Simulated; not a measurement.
Program: an electronic-structure code. Geometries: PBE0-D4/def2-TZVP. ΔE: electronic, gas phase. CBS: MP2 limit from def2 TZ/QZ plus the TZ coupled-cluster correction, frozen cores. For Ge outer-core shells are correlated without core-valence functions, which leaves a few kJ/mol of doubt a bond. Scalar relativity is left out up to krypton. One conformer a species, not always the lowest.

Consider the redistribution: `N[SiH2]CBO` + `OC[S][GeH3]` → `OBSCO` + `N[SiH2][CH2][GeH3]`.

`N[SiH2]CBO`:

Z-matrix (Å, degrees):
```
Si
C 1 1.885
N 1 1.720 2 116.6
H 1 1.488 2 107.8 3 119.8
H 1 1.487 2 108.3 3 -121.1
B 2 1.547 1 112.1 3 61.9
H 2 1.096 1 106.0 3 -175.8
H 2 1.095 1 105.7 3 -60.0
H 3 1.007 1 120.7 2 -71.4
H 3 1.007 1 120.3 2 74.4
O 6 1.360 2 119.1 1 96.0
H 6 1.207 2 122.2 1 -81.6
H 11 0.959 6 113.1 2 -177.7
```

`OC[S][GeH3]`:

Cartesian coordinates in Å:
```
O 1.243 1.676 -0.314
C 1.422 0.321 -0.055
S 0.436 -0.805 -1.109
Ge -1.458 -0.816 0.039
H 0.325 1.909 -0.149
H 2.461 0.090 -0.288
H 1.237 0.066 0.995
H -2.461 -1.651 -0.762
H -1.984 0.625 0.205
H -1.223 -1.415 1.437
```

`OBSCO`:

```xyz
10

O     1.018    1.331    0.619
B     0.257    0.569    1.441
S    -0.538   -0.926    0.839
C    -0.126   -0.907   -0.943
O    -0.972   -0.110   -1.711
H     1.399    2.093    1.060
H     0.099    0.837    2.598
H     0.881   -0.512   -1.060
H    -0.144   -1.957   -1.251
H    -1.875   -0.417   -1.592
```

`N[SiH2][CH2][GeH3]`:

Z-matrix (Å, degrees):
```
Si
C 1 1.872
N 1 1.718 2 115.9
H 1 1.489 2 108.9 3 120.9
H 1 1.488 2 107.6 3 -119.6
Ge 2 1.957 1 113.2 3 48.6
H 2 1.095 1 109.2 3 169.5
H 2 1.094 1 110.6 3 -72.7
H 3 1.006 1 121.3 2 -77.1
H 3 1.006 1 121.5 2 73.7
H 6 1.540 2 111.1 1 165.3
H 6 1.539 2 110.2 1 -74.3
H 6 1.541 2 110.1 1 45.1
```

```tsv
species	CCSD(T)/CBS(def2) energy (Eh)
`N[SiH2]CBO`	-486.71072
`OC[S][GeH3]`	-2590.72033
`OBSCO`	-614.04342
`N[SiH2][CH2][GeH3]`	-2463.39234
```

(1) Work out ΔE.

Largest T1 diagnostic among the species: 0.013.

Results:

(1) ΔE = (-614.04342) + (-2463.39234) − (-486.71072) − (-2590.72033) = -0.00471 Eh = -12.4 kJ/mol.

In def2-TZVPP, CCSD(T) changes the Hartree–Fock value by −9.1 kJ/mol (the triples alone add −1.3 kJ/mol) and MP2 changes it by −10.3 kJ/mol.

Wall-clock times of runs on species here (10 to 13 atoms): PBE0-D4/def2-TZVPP single point (4 runs), 2.5 to 3.5 s each; PBE0-D4/def2-TZVP relaxation (4 runs), 31 to 59 s each; PBE0-D4/def2-TZVP vibrational analysis, 3.1 min; CCSD(T)/def2-TZVPP single point (4 runs), 92 s to 4 min each. They ran on 4 threads of Arm Neoverse V1 or Arm Neoverse V2. The hosts were shared with other jobs. The program was a development build.
